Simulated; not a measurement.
All-electron atom: K3+ in [Ne] 3s2 3p4.

All-electron calculation, scalar-relativistic Kohn-Sham, r2SCAN, spin-polarised, spherical densities, finite nucleus; open shells are filled with parallel spins first; meta-GGA in the generalised Kohn-Sham scheme; Fermi nuclear charge, rms radius 3.4349 fm. Program: a radial shooting solver on a logarithmic mesh with Libxc functionals.

Energy parts (eV):
| part | energy |
|---|---|
| total | -16306.571 |
| kinetic | 16407.455 |
| electron-nucleus | -38166.554 |
| Hartree | 6333.878 |
| exchange-correlation | -881.350 |

Orbitals (lengths in bohr, moments of r in powers of bohr; r(max) is where P^2 peaks; r(90%) holds 90 % of the orbital's charge):
orbital  occ.  eigenvalue (eV)   r(max)      <r>  r(90%)      <r^4>
1s up       1        -3583.201  0.05303  0.08106   0.145  0.0002021
1s down     1        -3582.385  0.05303  0.08104   0.145  0.0002019
2s up       1        -402.1030   0.3173   0.3858   0.601    0.05562
2s down     1        -401.7116   0.3175   0.3858   0.601    0.05525
2p up       3        -326.8958   0.2623   0.3493   0.576    0.04806
2p down     3        -326.0409   0.2628   0.3494   0.576    0.04775
3s up       1         -75.3605    1.050    1.200    1.78      4.246
3s down     1         -71.4390    1.054    1.211    1.80      4.469
3p up       3         -56.8016    1.104    1.287    1.95      6.037
3p down     1         -53.0531    1.110    1.305    1.98      6.518

The highest occupied level is 3p down at -53.053 eV. For comparison, the ionisation energy in NIST's Atomic Spectra Database is 60.92 eV (semi-empirical). In exact Kohn-Sham theory the highest level is minus the ionisation energy, but local and semilocal functionals leave it too shallow, through self-interaction and a potential that decays too fast; potentials with the right tail come closer. The spin density at the nucleus is 0.3311 e/bohr^3 (1s -0.6976, 2s 0.5469, 3s 0.4818).

Time and hardware: the calculation behind this took 0.08 s on one thread (processor not recorded).
